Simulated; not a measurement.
At, configuration [Hg] 6p5.

All-electron calculation, scalar-relativistic Kohn-Sham, BLYP, spin-polarised, spherical densities, point nucleus; open shells are filled with parallel spins first (spin-orbit coupling, left out, can overturn this in heavy ions). Program: a radial shooting solver on a logarithmic mesh with Libxc functionals.

Energy parts (eV):
| part | energy |
|---|---|
| total | -622298.63 |
| kinetic | 711481.65 |
| electron-nucleus | -1559794.59 |
| Hartree | 237231.53 |
| exchange-correlation | -11217.22 |

Orbitals (lengths in bohr, moments of r in powers of bohr; <r^-3> diverges for s and p1/2):
orbital	occ.	eigenvalue (eV)	<r^2>	<r^-3>
1s up	1	-95953.32	0.0003247	-
1s down	1	-95953.30	0.0003247	-
2s up	1	-17395.09	0.004905	-
2s down	1	-17395.08	0.004905	-
2p up	3	-14789.34	0.004236	34200
2p down	3	-14789.32	0.004236	34200
3s up	1	-4243.805	0.03148	-
3s down	1	-4243.794	0.03148	-
3p up	3	-3504.885	0.03294	8045
3p down	3	-3504.873	0.03294	8045
3d up	5	-2787.090	0.02731	952.7
3d down	5	-2787.079	0.02731	952.7
4s up	1	-999.1046	0.1488	-
4s down	1	-999.0862	0.1488	-
4p up	3	-757.2215	0.1714	2020
4p down	3	-757.2022	0.1714	2020
4d up	5	-488.3726	0.1904	213.7
4d down	5	-488.3510	0.1904	213.7
4f up	7	-194.2301	0.2072	44.99
4f down	7	-194.2061	0.2072	45.00
5s up	1	-186.3581	0.6951	-
5s down	1	-186.3068	0.6951	-
5p up	3	-116.5912	0.9013	410.3
5p down	3	-116.5415	0.9009	410.3
5d up	5	-39.4226	1.453	30.85
5d down	5	-39.3198	1.446	30.94
6s up	1	-19.4607	4.297	-
6s down	1	-19.0022	4.285	-
6p up	3	-6.7321	7.992	39.67
6p down	2	-6.2445	8.185	39.25

The highest occupied level is 6p down at -6.244 eV. Summed over all electrons, <r^2> = 76.92 bohr^2, which gives a Langevin (diamagnetic) susceptibility term of -60.9 x 10^-6 cm^3/mol. Spin moment in Bohr magnetons: 1.

The run behind this took 0.43 s of wall time on one thread (processor not recorded).
